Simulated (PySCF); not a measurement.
C6H8FN.
SMILES: `C=NC(C/C=C\F)=C`

Method used: TDDFT PBE0/def2-SVPD, vertical, gas phase, core orbitals frozen in the response in PySCF 2.14.0, density-fitted response routines. Isolated species at its GFN2-xTB geometry (one conformer only). Torsions of this conformer, `[CH2:1]=[N:2][C:3](=[CH2:4])[CH2:5]/[CH:6]=[CH:7]\[F:8]`: C1–N2–C3–C4 50°, N2–C3–C5–C6 -70°, C3–C5–C6–C7 -120°.

Computed singlets with f of 0.002 or more:

```tsv
state	λ (nm)	f
S1	287.3	0.036
S2	235.4	0.020
S3	214.6	0.062
S4	196.9	0.051
S5	191.9	0.036
S6	179.3	0.069
S7	178.9	0.058
S8	174.7	0.054
```

Task: Give A, τ, |μ| and ∫σ dE for each state.

Result: For one non-degenerate pair of states in vacuum, A = 0.6670 f ν̃² s⁻¹ with ν̃ in cm⁻¹, τ = 1/A, |μ|² = 3f / (2ΔE) in atomic units, and the integrated cross-section is ∫σ dE = 109.76 f Mb·eV.

| state | A (s⁻¹) | τ | \|μ\| (D) | ∫σ dE (Mb·eV) |
| --- | --- | --- | --- | --- |
| S1 | 2.9×10⁷ | 34 ns | 1.49 | 4 |
| S2 | 2.4×10⁷ | 41 ns | 1.00 | 2.2 |
| S3 | 9.0×10⁷ | 11 ns | 1.68 | 6.8 |
| S4 | 8.8×10⁷ | 11 ns | 1.47 | 5.6 |
| S5 | 6.6×10⁷ | 15 ns | 1.22 | 4 |
| S6 | 1.4×10⁸ | 7 ns | 1.63 | 7.6 |
| S7 | 1.2×10⁸ | 8.3 ns | 1.48 | 6.3 |
| S8 | 1.2×10⁸ | 8.4 ns | 1.42 | 6 |

Only emission to the ground state at the vertical energy is counted.

Task: By what factor does the largest A in the list exceed the smallest?

Result: S6 has 5.9 times the rate of S2.

Task: Suppose S1 emitted 0.3 eV lower with the same transition dipole. How would A change?

Result: At fixed |μ|, A goes as the cube of the energy: (4.01/4.31)³ = 0.81, which makes τ about 42 ns.

Task: What is the integrated cross-section of all computed states together?

Result: Σf = 0.388 over S1 to S8, so 109.76 × Σf ≈ 42.5 Mb·eV.

On Arm Neoverse V2, one thread, no GPU, on a shared host, this took 46 s wall.
